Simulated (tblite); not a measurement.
Species: C4H5GeS (doublet state).
Numbering: `[CH:1]#[C:2]/[C:3]([GeH3:4])=[CH:5]/[S:6]` (hydrogens: H7 on C1; H8, H9, H10 on Ge4; H11 on C5)
Bond orders are those of one Lewis drawing.

Computed with GFN2-xTB (tblite), gas phase: L-BFGS steps from a force-field or distance-geometry start until the largest atomic force falls under 0.01 eV/Å.

Step 13: E = -439.2765 eV
```
atom  x, y, z in Å  |  force x, y, z in eV/Å
C1      1.9085    1.5266   -0.9827    0.054   0.051  -0.023
C2      1.1314    0.6964   -0.5772    0.004  -0.046  -0.012
C3      0.2159   -0.2396   -0.1063    0.010   0.099   0.003
Ge4    -1.4625    0.3695    0.7164    0.021  -0.006  -0.027
C5      0.4775   -1.5773   -0.2072   -0.032   0.041   0.027
S6     -0.6164   -2.7218    0.3607   -0.011  -0.009   0.002
H7      2.5939    2.2391   -1.3367   -0.024  -0.001   0.011
H8     -1.4603    1.8652    0.6838    0.010  -0.017  -0.001
H9     -1.5484   -0.0897    2.1298    0.003  -0.031   0.026
H10    -2.6340   -0.1328   -0.0536   -0.012  -0.031  -0.011
H11     1.3999   -1.9330   -0.6530   -0.024  -0.049   0.006
```

Step 14: E = -439.2772 eV
```
atom  x, y, z in Å  |  force x, y, z in eV/Å
C1      1.9107    1.5293   -0.9837    0.044   0.039  -0.019
C2      1.1347    0.6968   -0.5795   -0.011  -0.033  -0.001
C3      0.2172   -0.2377   -0.1064    0.033   0.089  -0.012
Ge4    -1.4648    0.3671    0.7176    0.064  -0.008  -0.050
C5      0.4774   -1.5762   -0.2065   -0.036   0.037   0.024
S6     -0.6199   -2.7178    0.3622   -0.005  -0.001   0.001
H7      2.5962    2.2429   -1.3378   -0.044  -0.026   0.022
H8     -1.4597    1.8623    0.6836    0.002  -0.004   0.002
H9     -1.5493   -0.0916    2.1307    0.003  -0.033   0.031
H10    -2.6352   -0.1349   -0.0536   -0.013  -0.032  -0.013
H11     1.3982   -1.9375   -0.6526   -0.037  -0.027   0.014
```

Step 15: E = -439.2778 eV
```
atom  x, y, z in Å  |  force x, y, z in eV/Å
C1      1.9131    1.5323   -0.9847    0.017   0.011  -0.006
C2      1.1385    0.6972   -0.5822   -0.011  -0.003   0.004
C3      0.2192   -0.2346   -0.1068    0.043   0.042  -0.020
Ge4    -1.4659    0.3643    0.7181    0.079  -0.009  -0.050
C5      0.4768   -1.5743   -0.2055   -0.031   0.023   0.017
S6     -0.6238   -2.7130    0.3638    0.000   0.011   0.000
H7      2.5980    2.2465   -1.3387   -0.041  -0.028   0.020
H8     -1.4592    1.8589    0.6834   -0.006   0.010   0.005
H9     -1.5502   -0.0942    2.1321    0.006  -0.029   0.017
H10    -2.6367   -0.1377   -0.0537   -0.003  -0.030  -0.010
H11     1.3957   -1.9428   -0.6518   -0.052   0.002   0.023
```

Step 16: E = -439.2783 eV
```
atom  x, y, z in Å  |  force x, y, z in eV/Å
C1      1.9150    1.5346   -0.9856   -0.009  -0.016   0.006
C2      1.1415    0.6977   -0.5843   -0.003   0.024   0.003
C3      0.2215   -0.2316   -0.1074    0.031  -0.010  -0.017
Ge4    -1.4653    0.3617    0.7175    0.061  -0.007  -0.030
C5      0.4760   -1.5723   -0.2046   -0.021   0.006   0.008
S6     -0.6271   -2.7086    0.3652   -0.002   0.020   0.002
H7      2.5988    2.2491   -1.3391   -0.020  -0.010   0.009
H8     -1.4589    1.8562    0.6834   -0.011   0.018   0.007
H9     -1.5509   -0.0967    2.1334    0.012  -0.022  -0.010
H10    -2.6378   -0.1404   -0.0538    0.015  -0.024  -0.004
H11     1.3927   -1.9470   -0.6507   -0.053   0.022   0.026
```

Question: Estimate the geometry and energy of step 17. (The exact step hangs on the optimiser's Hessian estimate; all steps are aligned on step 16, rigid shifts and turns removed.)

Answer: E = -439.2786 eV, largest force 0.047 eV/Å
```
atom  x, y, z in Å  |  force x, y, z in eV/Å
C1      1.9161    1.5358   -0.9860   -0.018  -0.024   0.009
C2      1.1431    0.6983   -0.5853    0.004   0.030   0.002
C3      0.2234   -0.2299   -0.1082    0.009  -0.035  -0.007
Ge4    -1.4637    0.3601    0.7166    0.028  -0.001  -0.008
C5      0.4751   -1.5711   -0.2039   -0.013  -0.006   0.002
S6     -0.6292   -2.7057    0.3661   -0.011   0.018   0.007
H7      2.5988    2.2503   -1.3392    0.001   0.010  -0.002
H8     -1.4590    1.8550    0.6835   -0.013   0.015   0.007
H9     -1.5511   -0.0986    2.1339    0.017  -0.015  -0.032
H10    -2.6382   -0.1424   -0.0540    0.032  -0.018   0.002
H11     1.3900   -1.9491   -0.6496   -0.036   0.024   0.018
```

The energy changes by -0.0003 eV. The first-order estimate −F·Δx gives -0.0004 eV and the mean of the old and new forces, exact on a quadratic surface, -0.0003 eV. The step makes an angle of 62° with the force vector and moves no atom by more than 0.004 Å.

The cost below is that of the whole relaxation. The run took 0.19 s on an Arm Neoverse V1 with one thread, on a shared host.
